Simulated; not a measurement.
`COB(O)S` + NH₃ → `COB(N)S` + H₂O  (ligand exchange at a B–O bond)

Gas-phase electronic energies from the program, PBE0-D4/def2-TZVP geometries. CCSD(T)/CBS is the MP2 limit (def2-TZVPP, def2-QZVPP) plus CCSD(T) − MP2 in def2-TZVPP, frozen cores. This one scheme is used for every species. Functionals use def2-TZVPP. B3LYP here is the variant with VWN-RPA as its local correlation; programs differ in this. One conformer a species, not always the lowest.

| level | ΔE (kJ/mol) | difference from CCSD(T)/CBS |
| --- | --- | --- |
| PBE0-D4 | 28.2 | -0.6 |
| B3LYP-D4 | 30.5 | 1.7 |
| r2SCAN | 33.2 | 4.4 |
| PBE0 | 29.9 | 1.1 |
| B3LYP | 33.5 | 4.7 |
| MP2/def2-TZVPP | 30.5 | 1.7 |
| SCS-MP2/def2-TZVPP | 32.6 | 3.8 |
| CCSD(T)/def2-TZVPP | 32.7 | 3.9 |
| HF/def2-QZVPP | 37.7 | 8.9 |
| MP2/CBS(def2) | 26.6 | -2.2 |
| CCSD(T)/CBS | 28.8 | 0 |

Largest T1 diagnostic among the species: 0.012.

In def2-TZVPP, CCSD(T) changes the Hartree–Fock value by −5.5 kJ/mol (the triples alone add −0.3 kJ/mol) and MP2 changes it by −7.7 kJ/mol.

CCSD(T)/CBS has its own doubt, a few kJ/mol and more with outer-core shells, so smaller differences from it don't rank the levels.

Wall times of runs on species here (3 to 11 atoms): PBE0-D4/def2-TZVPP single point (4 runs), 0.2 to 4.3 s each on 2 to 4 threads; PBE0-D4/def2-TZVP relaxation (4 runs), 0.8 to 54 s each on 2 to 4 threads, plus one NVIDIA H100 GPU for one of the runs. They ran on AMD EPYC 7R13 or Arm Neoverse V1 (where recorded). Some hosts and some GPUs were shared, and the program was a development build.
